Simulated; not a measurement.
Reaction (formal exchange of groups at the Si–B bond): `B[SiH2]B[SiH2]C` + `OC(Cl)Cl` → `C[SiH2]C(Cl)Cl` + `B[SiH2]BO`

Isolated molecules relaxed with PBE0-D4/def2-TZVP; ΔE leaves out vibrations. CBS: MP2 limit from def2 TZ/QZ plus the TZ coupled-cluster correction, frozen cores. DFT in def2-TZVPP. B3LYP here is the variant with VWN-RPA as its local correlation; programs differ in this. One conformer a species, not always the lowest.

CCSD(T)/CBS gives -49.8 kcal/mol.

Task: Another level gave -51.6 kcal/mol. Which?
A. PBE-D4/def2-TZVPP
B. B3LYP-D4/def2-TZVPP
C. SCS-MP2/def2-TZVPP
D. B2PLYP/def2-TZVPP

Result: C. SCS-MP2/def2-TZVPP -51.6, B3LYP-D4 -48.7, B2PLYP -50.0, PBE-D4 -45.3 kcal/mol.

Largest T1 diagnostic among the species: 0.016.

From PBE to PBE0 (25 % exact exchange), in def2-TZVPP and without D4, ΔE moves by −1.2 kcal/mol.

CCSD(T)/CBS has its own doubt, a few kJ/mol and more with outer-core shells, so smaller differences from it don't rank the levels.

Wall-clock times of runs on species here (6 to 15 atoms): PBE-D4/def2-TZVPP single point (4 runs), 1.9 to 3.1 s each; CCSD(T)/def2-TZVPP single point (4 runs), 34 s to 9.3 min each. They ran on 2 to 4 threads of various AMD EPYC, Arm Neoverse and Intel Xeon processors. The hosts were shared, and the program was a development build.
